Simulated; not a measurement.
Species: Sr25+. Configuration: [Ne] 3s2 3p1. Method: Dirac Kohn-Sham, exchange-only B88, spin-unpolarised, spherical densities, finite nucleus; open shells fill j = l - 1/2 first; Fermi nuclear charge, rms radius 4.224 fm; computed with a radial shooting solver on a logarithmic mesh with Libxc functionals.

Normalised radial functions P(r) = r R(r) (large component), r in bohr:

```
   r/bohr * 2p1/2, o 2p3/2, + 3p1/2 (the largest magnitude, 2.54, reaches the edge; | marks zero, & curves that meet)
 0.004413                             &
 0.005521                             &*
 0.006853                             +&
 0.008573                             |&
  0.01064                             |+&
  0.01331                             |+o*
  0.01652                             | +o*
  0.02067                             |  + &
  0.02565                             |   +  &
  0.03209                             |    +   o*
  0.03983                             |      +    o*
  0.04983                             |       +       o*
  0.06185                             |         +         o*
  0.07737                             |          +           o*
  0.09603                             |          +              &
   0.1201                             |        +                 &
   0.1491                             |    +                   &
   0.1865                            +|                    &
   0.2315                    +        |              &
   0.2896              +              |        &
   0.3595          +                  |   *o
   0.4497            +                | &
   0.5582                 +           *o
   0.6983                      +      &
   0.8667                          +  &
    1.084                            +&
    1.346                             &
```

2p1/2: eigenvalue -3112.6 eV, 0 radial nodes, <r> = 0.145 bohr, 90 % of the charge inside 0.236 bohr. 2p3/2: eigenvalue -3042.0 eV, 0 radial nodes, <r> = 0.149 bohr, 90 % of the charge inside 0.242 bohr. 3p1/2: eigenvalue -1192.2 eV, 1 radial node at r = 0.178 bohr, <r> = 0.404 bohr, 90 % of the charge inside 0.599 bohr.

Run time: the calculation behind this took 0.08 s on one thread (processor not recorded).
